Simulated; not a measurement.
The cluster Ge₃C₄, 7 atoms. Hardware: 4 threads of Arm Neoverse V2 on a shared host.

Correlated methods freeze 31 core orbitals; core or outer-core shells of Ge are correlated, in sets that lack core-valence functions.

Task: How many basis functions does each of these runs have, and roughly what does it cost? RPA@PBE/def2-TZVP, charge 0 singlet, energy, from earlier orbitals; r2SCAN-D4/def2-TZVP, charge 0 quintet, energy, from earlier orbitals; HF/STO-3G, charge 0 singlet, energy; PBE0-D4/def2-TZVP, charge 0 triplet, energy, from earlier orbitals; CCSD(T)/def2-SVP, charge 0 singlet, energy, from earlier orbitals; LDA (SPW92)/def2-TZVP, charge 0 triplet, energy, from earlier orbitals; PBE-D4/def2-TZVPD, charge -1 doublet, energy, from earlier orbitals; LDA (SPW92)/def2-TZVP, charge 0 quintet, energy, from earlier orbitals; PBE0-D4/def2-SVP, charge 0 unrestricted singlet, energy with a search over starts; PBE0-D4/def2-TZVPD, charge -1 doublet at the geometry of the charge 0 singlet, energy; PBE-D4/def2-SVP, charge 0 triplet, energy with a search over starts; PBE0-D4/def2-TZVP, charge 0 quintet, energy, from earlier orbitals.

Result: Other jobs shared the machine, so times can vary by a factor of up to 3. A dash marks memory too small to be measured apart from the calling script's.

```csv
run,functions,fitting or Cholesky vectors,wall time,peak host memory (GiB)
"HF/STO-3G, charge 0 singlet, energy",74,822,0.5 s,–
"LDA (SPW92)/def2-TZVP, charge 0 quintet, energy, from earlier orbitals",268,1794,3.9 s,–
"LDA (SPW92)/def2-TZVP, charge 0 triplet, energy, from earlier orbitals",268,1794,4 s,–
"PBE0-D4/def2-SVP, charge 0 unrestricted singlet, energy with a search over starts",152,1526,8 s,0.85
"PBE-D4/def2-SVP, charge 0 triplet, energy with a search over starts",152,1685,9 s,–
"RPA@PBE/def2-TZVP, charge 0 singlet, energy, from earlier orbitals",268,1761,10 s,0.88
"PBE-D4/def2-TZVPD, charge -1 doublet, energy, from earlier orbitals",310,1815,13 s,0.79
"PBE0-D4/def2-TZVP, charge 0 triplet, energy, from earlier orbitals",268,1759,18 s,1.3
"r2SCAN-D4/def2-TZVP, charge 0 quintet, energy, from earlier orbitals",268,1794,20 s,0.65
"PBE0-D4/def2-TZVPD, charge -1 doublet at the geometry of the charge 0 singlet, energy",310,1937,29 s,1.8
"PBE0-D4/def2-TZVP, charge 0 quintet, energy, from earlier orbitals",268,1923,29 s,1.5
"CCSD(T)/def2-SVP, charge 0 singlet, energy, from earlier orbitals",152,1526,45 s,1.2
```
